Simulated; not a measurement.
Results of a calculation; reference values are marked as such.
Am IV, 92 electrons, occupied as [Rn] 5f6 (the NIST ground configuration). Code: a radial shooting solver on a logarithmic mesh with Libxc functionals. Model: scalar-relativistic Kohn-Sham, PBE, spin-polarised, spherical densities, finite nucleus; open shells are filled with parallel spins first (spin-orbit coupling, left out, can overturn this in heavy ions); Fermi nuclear charge, rms radius 5.9048 fm.

Radial electron density D(r) = 4 pi r^2 rho(r):

r (bohr),D(r) (e/bohr),spin D(r)
0.001105,29.61,-0.0000590
0.001474,41.83,-0.0000820
0.001982,58.14,-0.000111
0.002644,77.48,-0.000144
0.003555,99.51,-0.000177
0.004779,120.4,-0.000205
0.006374,134.8,-0.000223
0.00857,138.4,-0.000247
0.01143,131.0,-0.000336
0.01537,121.8,-0.000623
0.02066,128.6,-0.00129
0.02756,157.9,-0.00245
0.03705,186.6,-0.00395
0.04941,178.3,-0.00327
0.06644,150.9,0.0160
0.08932,164.1,0.119
0.1191,181.5,0.428
0.1602,136.0,1.01
0.2136,115.7,1.42
0.2872,132.9,0.948
0.3862,86.45,0.0197
0.515,47.45,0.786
0.6925,41.26,3.78
0.9236,26.73,5.70
1.242,15.35,4.64
1.669,8.774,2.25
2.227,3.149,0.664
2.994,0.5219,0.109
3.993,0.03781,0.0108
5.368,0.0008402,0.000418

D(r) has 4 maxima, at r = 0.00804, 0.0405, 0.114, 0.278 bohr, and minima at 0.0164, 0.0714, 0.199 bohr, inside which lie 1.83, 10.81, 30.15 electrons.

Run time: the run behind this took 0.35 s on one thread (processor not recorded).
